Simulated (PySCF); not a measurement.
Gas-phase reaction: CH3GeH3 + 2 C2H2 (acetylene) = GeH4 + C5H6 (cyclopentadiene)

Computed with PySCF and rigid-rotor harmonic-oscillator thermochemistry at 1 bar. † marks an energy on the PBE0/def2-TZVP geometry and frequencies; other levels use their own. CCSD(T) freezes the core. All species are closed-shell singlets. Ge: all electrons, no relativistic terms. CCSD(T) isn't extrapolated to the basis-set limit.

CCSD(T)/def2-SVP† gives ΔH°(298 K) = -305 kJ.

**Question.** What do ωB97M-V/def2-TZVP†, PBE/def2-TZVP†, PBE/def2-SVP give?

**Answer.** ωB97M-V/def2-TZVP†: -293 kJ; PBE/def2-TZVP†: -316 kJ; PBE/def2-SVP: -355 kJ. For scale, ΔH°(298 K) is -305 kJ at this level, -293 kJ at ωB97M-V/def2-TZVP†, and runs from -399 to -248 kJ over the 19 levels computed.
